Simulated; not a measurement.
No+, 101 electrons, occupied as [Rn] 5f14 7s0.5 7p0.5 (fractional occupations, a model configuration).

All-electron calculation, scalar-relativistic Kohn-Sham, PBE, spin-polarised, spherical densities, point nucleus; open shells are filled with parallel spins first (spin-orbit coupling, left out, can overturn this in heavy ions). Program: a radial shooting solver on a logarithmic mesh with Libxc functionals.

Energy parts (Ry):
part                        energy
total                  -73184.3196
kinetic                 91092.5222
electron-nucleus      -189900.0220
Hartree                 26767.3208
exchange-correlation    -1144.1406

Orbitals (lengths in bohr, moments of r in powers of bohr):
orbital  occ.  eigenvalue (Ry)      <r>
1s up       1        -11060.32  0.01157
1s down     1        -11060.32  0.01157
2s up       1        -2155.185  0.04856
2s down     1        -2155.185  0.04856
2p up       3        -1709.663  0.04692
2p down     3        -1709.663  0.04692
3s down     1        -561.5109   0.1258
3s up       1        -561.5109   0.1258
3p down     3        -440.8586   0.1329
3p up       3        -440.8585   0.1329
3d up       5        -353.8735   0.1216
3d down     5        -353.8735   0.1216
4s up       1        -151.4784   0.2698
4s down     1        -151.4782   0.2698
4p up       3        -112.3245   0.2959
4p down     3        -112.3242   0.2959
4d up       5        -79.16913   0.3057
4d down     5        -79.16885   0.3057
4f up       7        -46.07241   0.2945
4f down     7        -46.07223   0.2945
5s down     1        -35.40947   0.5447
5s up       1        -35.40943   0.5447
5p down     3        -22.80499   0.6213
5p up       3        -22.80482   0.6213
5d up       5        -11.35251   0.7162
5d down     5        -11.35243   0.7161
6s up       1         -5.29631    1.204
6s down     1         -5.29352    1.203
6p up       3         -2.47347    1.560
6p down     3         -2.46464    1.555
5f up       7         -1.01213    1.054
5f down     7         -1.00923    1.050
7s up     0.5         -0.78409    3.379
7s down     0         -0.73264    3.305
7p up     0.5         -0.43305    4.804

The highest occupied level is 7p up at -5.892 eV. The configuration is held as typed, so some empty levels lie below it. The density falls to 0.001 e/bohr^3 at r = 4.41 bohr. Spin moment in Bohr magnetons: 1. Summed over all electrons, <r^2> = 71.06 bohr^2, which gives a Langevin (diamagnetic) susceptibility term of -56.3 x 10^-6 cm^3/mol.

Run time: the calculation behind this needed 0.56 s (wall time) on one thread of Arm Neoverse N1. The host was shared, so the time is rough.
